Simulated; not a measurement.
Values are calculated unless marked as measured or tabulated.
Species: Pa2+. Configuration: [Rn] 5f2 6d1 (the NIST ground configuration). Code: a radial shooting solver on a logarithmic mesh with Libxc functionals. Model: scalar-relativistic Kohn-Sham, PBE, spin-polarised, spherical densities, finite nucleus; open shells are filled with parallel spins first (spin-orbit coupling, left out, can overturn this in heavy ions); Fermi nuclear charge, rms radius 5.6995 fm.

Radial electron density D(r) = 4 pi r^2 rho(r):

r (bohr)  D(r) (e/bohr)   spin D(r)
0.001039          21.88  -0.0000595
0.001419          32.57  -0.0000875
0.001939          47.21   -0.000125
0.00267           66.55   -0.000171
0.003647          88.54   -0.000222
0.005023          110.9   -0.000271
0.006862          126.7   -0.000316
0.009374          130.7   -0.000384
0.01291           122.4   -0.000568
0.01764           115.2   -0.000967
0.02409           128.5    -0.00140
0.03318           163.0   -0.000667
0.04533           177.5     0.00351
0.06193           152.2      0.0126
0.08528           144.9      0.0293
0.1165            170.7      0.0743
0.1604            136.8       0.194
0.2192            103.8       0.333
0.2995            122.4       0.271
0.4124            80.37      0.0131
0.5634            41.96       0.198
0.7697            33.95       0.979
1.06              18.29        1.45
1.448             10.38        1.35
1.978             5.950        1.07
2.724             1.891       0.636
3.722            0.3652       0.237
5.125           0.04606      0.0427
7.002          0.002816     0.00280

D(r) has 4 maxima, at r = 0.00879, 0.0429, 0.120, 0.297 bohr, and minima at 0.0176, 0.0762, 0.212 bohr, inside which lie 1.85, 10.89, 30.09 electrons.

The calculation behind this needed 0.34 s on one thread of Arm Neoverse V2. The host was shared with other jobs.
